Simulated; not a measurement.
**Molecular dynamics of C$_{2}$H$_{4}$I, charge +1**

Input file:

```yaml
crystal:
  periodic: [false, false, false]
  atoms:
    - { symbol: C, position_ang: [-0.566551, 0.408762, -0.008877] }
    - { symbol: C, position_ang: [0.587223, -0.448936, -0.101531] }
    - { symbol: I, position_ang: [1.778271, -0.980327, 1.38755] }
    - { symbol: H, position_ang: [-1.431725, -0.144122, -0.438879] }
    - { symbol: H, position_ang: [-0.43113, 1.232915, -0.744859] }
    - { symbol: H, position_ang: [-0.799853, 0.799852, 0.987909] }
    - { symbol: H, position_ang: [0.863775, -0.868144, -1.081313] }
total_charge: 1
basis:
  gaussian: { orbitals: def2-SVP }
hamiltonian:
  xc: pbe0
  dispersion: d4
md:
  timestep: 0.25
  n_steps: 150
  ensemble: nvt_langevin
  temperature: 200.0
  initial_velocities: maxwell_boltzmann
  seed: 592362
  friction: 0.001
scf:
  lower_state_search: "off"
```

Run as:

```bash
$ dft run input.yaml --threads 1 --pin off --max-ram 2048MiB --backend cpu --events-out ev --progress --plain --runs-dir out
```

It starts from a relaxed structure.

Output, in part (one step line in 2, the closing report, with atoms numbered from 0):

```
md step     0: t =     0.00 fs  T =   171.4 K  F+E_penalty+E_count = -10227.03219628 eV  E_kin = 0.155112 eV  (14 SCF iters)
md step     2: t =     0.50 fs  T =   166.9 K  F+E_penalty+E_count = -10227.02938532 eV  E_kin = 0.151010 eV  (15 SCF iters)
md step     4: t =     1.00 fs  T =   156.7 K  F+E_penalty+E_count = -10227.02149816 eV  E_kin = 0.141814 eV  (15 SCF iters)
md step     6: t =     1.50 fs  T =   145.3 K  F+E_penalty+E_count = -10227.01045867 eV  E_kin = 0.131473 eV  (15 SCF iters)
md step     8: t =     2.00 fs  T =   126.8 K  F+E_penalty+E_count = -10226.99886525 eV  E_kin = 0.114704 eV  (15 SCF iters)
md step    10: t =     2.50 fs  T =   116.0 K  F+E_penalty+E_count = -10226.98882957 eV  E_kin = 0.104984 eV  (15 SCF iters)
md step    12: t =     3.00 fs  T =   109.5 K  F+E_penalty+E_count = -10226.98180950 eV  E_kin = 0.099073 eV  (15 SCF iters)
md step    14: t =     3.50 fs  T =   103.7 K  F+E_penalty+E_count = -10226.97804496 eV  E_kin = 0.093797 eV  (15 SCF iters)
md step    16: t =     4.00 fs  T =   100.2 K  F+E_penalty+E_count = -10226.97634681 eV  E_kin = 0.090638 eV  (15 SCF iters)
md step    18: t =     4.50 fs  T =    98.4 K  F+E_penalty+E_count = -10226.97482503 eV  E_kin = 0.089023 eV  (15 SCF iters)
md step    20: t =     5.00 fs  T =    94.9 K  F+E_penalty+E_count = -10226.97203274 eV  E_kin = 0.085852 eV  (15 SCF iters)
md step    22: t =     5.50 fs  T =    90.3 K  F+E_penalty+E_count = -10226.96709013 eV  E_kin = 0.081750 eV  (15 SCF iters)
md step    24: t =     6.00 fs  T =    85.9 K  F+E_penalty+E_count = -10226.95977719 eV  E_kin = 0.077695 eV  (15 SCF iters)
md step    26: t =     6.50 fs  T =    74.9 K  F+E_penalty+E_count = -10226.95065703 eV  E_kin = 0.067798 eV  (14 SCF iters)
md step    28: t =     7.00 fs  T =    66.3 K  F+E_penalty+E_count = -10226.94147954 eV  E_kin = 0.059959 eV  (15 SCF iters)
md step    30: t =     7.50 fs  T =    58.0 K  F+E_penalty+E_count = -10226.93395737 eV  E_kin = 0.052481 eV  (15 SCF iters)
md step    32: t =     8.00 fs  T =    54.6 K  F+E_penalty+E_count = -10226.93012462 eV  E_kin = 0.049401 eV  (14 SCF iters)
md step    34: t =     8.50 fs  T =    56.6 K  F+E_penalty+E_count = -10226.93104554 eV  E_kin = 0.051172 eV  (14 SCF iters)
md step    36: t =     9.00 fs  T =    61.9 K  F+E_penalty+E_count = -10226.93662910 eV  E_kin = 0.055999 eV  (15 SCF iters)
md step    38: t =     9.50 fs  T =    71.2 K  F+E_penalty+E_count = -10226.94541869 eV  E_kin = 0.064426 eV  (15 SCF iters)
md step    40: t =    10.00 fs  T =    80.6 K  F+E_penalty+E_count = -10226.95467600 eV  E_kin = 0.072957 eV  (15 SCF iters)
md step    42: t =    10.50 fs  T =    92.8 K  F+E_penalty+E_count = -10226.96194648 eV  E_kin = 0.083987 eV  (15 SCF iters)
md step    44: t =    11.00 fs  T =    99.0 K  F+E_penalty+E_count = -10226.96542855 eV  E_kin = 0.089553 eV  (15 SCF iters)
md step    46: t =    11.50 fs  T =    96.0 K  F+E_penalty+E_count = -10226.96456522 eV  E_kin = 0.086863 eV  (15 SCF iters)
md step    48: t =    12.00 fs  T =    90.0 K  F+E_penalty+E_count = -10226.96011200 eV  E_kin = 0.081419 eV  (15 SCF iters)
md step    50: t =    12.50 fs  T =    82.4 K  F+E_penalty+E_count = -10226.95370360 eV  E_kin = 0.074552 eV  (15 SCF iters)
md step    52: t =    13.00 fs  T =    78.2 K  F+E_penalty+E_count = -10226.94783316 eV  E_kin = 0.070755 eV  (14 SCF iters)
md step    54: t =    13.50 fs  T =    75.3 K  F+E_penalty+E_count = -10226.94435573 eV  E_kin = 0.068133 eV  (14 SCF iters)
md step    56: t =    14.00 fs  T =    74.8 K  F+E_penalty+E_count = -10226.94425632 eV  E_kin = 0.067655 eV  (14 SCF iters)
md step    58: t =    14.50 fs  T =    77.1 K  F+E_penalty+E_count = -10226.94764234 eV  E_kin = 0.069782 eV  (15 SCF iters)
md step    60: t =    15.00 fs  T =    83.2 K  F+E_penalty+E_count = -10226.95259492 eV  E_kin = 0.075246 eV  (15 SCF iters)
md step    62: t =    15.50 fs  T =    86.8 K  F+E_penalty+E_count = -10226.95697702 eV  E_kin = 0.078545 eV  (15 SCF iters)
md step    64: t =    16.00 fs  T =    92.2 K  F+E_penalty+E_count = -10226.95897442 eV  E_kin = 0.083460 eV  (15 SCF iters)
md step    66: t =    16.50 fs  T =    87.3 K  F+E_penalty+E_count = -10226.95710818 eV  E_kin = 0.079031 eV  (15 SCF iters)
md step    68: t =    17.00 fs  T =    80.3 K  F+E_penalty+E_count = -10226.95138329 eV  E_kin = 0.072669 eV  (15 SCF iters)
md step    70: t =    17.50 fs  T =    73.2 K  F+E_penalty+E_count = -10226.94289759 eV  E_kin = 0.066238 eV  (15 SCF iters)
md step    72: t =    18.00 fs  T =    63.8 K  F+E_penalty+E_count = -10226.93368083 eV  E_kin = 0.057766 eV  (15 SCF iters)
md step    74: t =    18.50 fs  T =    53.8 K  F+E_penalty+E_count = -10226.92670923 eV  E_kin = 0.048652 eV  (15 SCF iters)
md step    76: t =    19.00 fs  T =    51.7 K  F+E_penalty+E_count = -10226.92460282 eV  E_kin = 0.046786 eV  (15 SCF iters)
md step    78: t =    19.50 fs  T =    56.9 K  F+E_penalty+E_count = -10226.92818025 eV  E_kin = 0.051503 eV  (15 SCF iters)
md step    80: t =    20.00 fs  T =    67.4 K  F+E_penalty+E_count = -10226.93664911 eV  E_kin = 0.060946 eV  (15 SCF iters)
md step    82: t =    20.50 fs  T =    80.9 K  F+E_penalty+E_count = -10226.94805152 eV  E_kin = 0.073186 eV  (15 SCF iters)
md step    84: t =    21.00 fs  T =    94.6 K  F+E_penalty+E_count = -10226.95927295 eV  E_kin = 0.085566 eV  (15 SCF iters)
md step    86: t =    21.50 fs  T =   104.7 K  F+E_penalty+E_count = -10226.96796751 eV  E_kin = 0.094754 eV  (15 SCF iters)
md step    88: t =    22.00 fs  T =   109.9 K  F+E_penalty+E_count = -10226.97260539 eV  E_kin = 0.099425 eV  (15 SCF iters)
md step    90: t =    22.50 fs  T =   109.3 K  F+E_penalty+E_count = -10226.97290930 eV  E_kin = 0.098912 eV  (15 SCF iters)
md step    92: t =    23.00 fs  T =   109.3 K  F+E_penalty+E_count = -10226.97007991 eV  E_kin = 0.098880 eV  (15 SCF iters)
md step    94: t =    23.50 fs  T =   104.5 K  F+E_penalty+E_count = -10226.96616546 eV  E_kin = 0.094596 eV  (15 SCF iters)
md step    96: t =    24.00 fs  T =   103.0 K  F+E_penalty+E_count = -10226.96368263 eV  E_kin = 0.093181 eV  (15 SCF iters)
md step    98: t =    24.50 fs  T =   107.8 K  F+E_penalty+E_count = -10226.96423661 eV  E_kin = 0.097510 eV  (15 SCF iters)
md step   100: t =    25.00 fs  T =   109.3 K  F+E_penalty+E_count = -10226.96818496 eV  E_kin = 0.098860 eV  (15 SCF iters)
md step   102: t =    25.50 fs  T =   115.6 K  F+E_penalty+E_count = -10226.97447599 eV  E_kin = 0.104560 eV  (15 SCF iters)
md step   104: t =    26.00 fs  T =   119.8 K  F+E_penalty+E_count = -10226.98095679 eV  E_kin = 0.108403 eV  (15 SCF iters)
md step   106: t =    26.50 fs  T =   123.9 K  F+E_penalty+E_count = -10226.98535594 eV  E_kin = 0.112086 eV  (15 SCF iters)
md step   108: t =    27.00 fs  T =   127.8 K  F+E_penalty+E_count = -10226.98572425 eV  E_kin = 0.115631 eV  (15 SCF iters)
md step   110: t =    27.50 fs  T =   124.0 K  F+E_penalty+E_count = -10226.98051420 eV  E_kin = 0.112197 eV  (15 SCF iters)
md step   112: t =    28.00 fs  T =   112.4 K  F+E_penalty+E_count = -10226.96977530 eV  E_kin = 0.101658 eV  (15 SCF iters)
md step   114: t =    28.50 fs  T =    97.6 K  F+E_penalty+E_count = -10226.95531291 eV  E_kin = 0.088276 eV  (15 SCF iters)
md step   116: t =    29.00 fs  T =    80.3 K  F+E_penalty+E_count = -10226.94013394 eV  E_kin = 0.072614 eV  (15 SCF iters)
md step   118: t =    29.50 fs  T =    65.5 K  F+E_penalty+E_count = -10226.92751638 eV  E_kin = 0.059231 eV  (15 SCF iters)
md step   120: t =    30.00 fs  T =    56.7 K  F+E_penalty+E_count = -10226.91956549 eV  E_kin = 0.051301 eV  (14 SCF iters)
md step   122: t =    30.50 fs  T =    51.9 K  F+E_penalty+E_count = -10226.91672871 eV  E_kin = 0.046934 eV  (14 SCF iters)
md step   124: t =    31.00 fs  T =    54.0 K  F+E_penalty+E_count = -10226.91802926 eV  E_kin = 0.048856 eV  (14 SCF iters)
md step   126: t =    31.50 fs  T =    59.6 K  F+E_penalty+E_count = -10226.92151221 eV  E_kin = 0.053949 eV  (15 SCF iters)
md step   128: t =    32.00 fs  T =    63.8 K  F+E_penalty+E_count = -10226.92532008 eV  E_kin = 0.057745 eV  (15 SCF iters)
md step   130: t =    32.50 fs  T =    64.5 K  F+E_penalty+E_count = -10226.92725814 eV  E_kin = 0.058321 eV  (15 SCF iters)
md step   132: t =    33.00 fs  T =    63.5 K  F+E_penalty+E_count = -10226.92628312 eV  E_kin = 0.057484 eV  (15 SCF iters)
md step   134: t =    33.50 fs  T =    59.4 K  F+E_penalty+E_count = -10226.92278184 eV  E_kin = 0.053735 eV  (15 SCF iters)
md step   136: t =    34.00 fs  T =    56.2 K  F+E_penalty+E_count = -10226.91832641 eV  E_kin = 0.050857 eV  (15 SCF iters)
md step   138: t =    34.50 fs  T =    50.7 K  F+E_penalty+E_count = -10226.91423190 eV  E_kin = 0.045862 eV  (14 SCF iters)
md step   140: t =    35.00 fs  T =    50.0 K  F+E_penalty+E_count = -10226.91314560 eV  E_kin = 0.045201 eV  (14 SCF iters)
md step   142: t =    35.50 fs  T =    54.4 K  F+E_penalty+E_count = -10226.91627319 eV  E_kin = 0.049265 eV  (14 SCF iters)
md step   144: t =    36.00 fs  T =    64.1 K  F+E_penalty+E_count = -10226.92406546 eV  E_kin = 0.057990 eV  (14 SCF iters)
md step   146: t =    36.50 fs  T =    78.6 K  F+E_penalty+E_count = -10226.93555183 eV  E_kin = 0.071137 eV  (14 SCF iters)
md step   148: t =    37.00 fs  T =    95.3 K  F+E_penalty+E_count = -10226.94867887 eV  E_kin = 0.086222 eV  (15 SCF iters)
md step   150: t =    37.50 fs  T =   105.1 K  F+E_penalty+E_count = -10226.96019714 eV  E_kin = 0.095129 eV  (15 SCF iters)
Total energy: -10226.96021728 eV, -375.8338559026 hartree
Atom 0 at    -0.501161     0.396810     0.019882 Å, force    -0.932184     0.348500     0.044866 eV/Å
Atom 1 at     0.592984    -0.512940    -0.078657 Å, force    -0.268391     0.061257    -0.725517 eV/Å
Atom 2 at     1.774587    -0.975648     1.381233 Å, force     0.831156    -0.410134     0.874091 eV/Å
Atom 3 at    -1.475238    -0.121988    -0.202743 Å, force     0.387453    -0.031884     0.049477 eV/Å
Atom 4 at    -0.420836     1.041620    -0.867481 Å, force    -0.058739     0.398920    -0.239588 eV/Å
Atom 5 at    -0.614715     0.983547     0.948924 Å, force     0.139921    -0.257382    -0.164034 eV/Å
Atom 6 at     0.835856    -0.946053    -1.065047 Å, force    -0.099216    -0.109277     0.160705 eV/Å
Dipole moment:    -0.621829     0.289979    -0.585493 e Å
```

All steps were run. The mean temperature of the second half is 58 % below the set value. A run of 0.037 ps of so small a system gives no equilibrium averages. Limits of this set-up: the dipole of an ion depends on the origin.

The same pairs are bonded in the first frame and the last. Pairs count as bonded within 1.25 times the sum of covalent radii (0.12 Å more for H–H).

Last frame:

```xyz
7
Properties=species:S:1:pos:R:3
C -0.501 0.397 0.020
C 0.593 -0.513 -0.079
I 1.775 -0.976 1.381
H -1.475 -0.122 -0.203
H -0.421 1.042 -0.868
H -0.615 0.984 0.949
H 0.836 -0.946 -1.065
```

Run time: 13 min on 1 thread of AMD EPYC (Zen 3), on a shared host, peak memory 0.16 GiB.
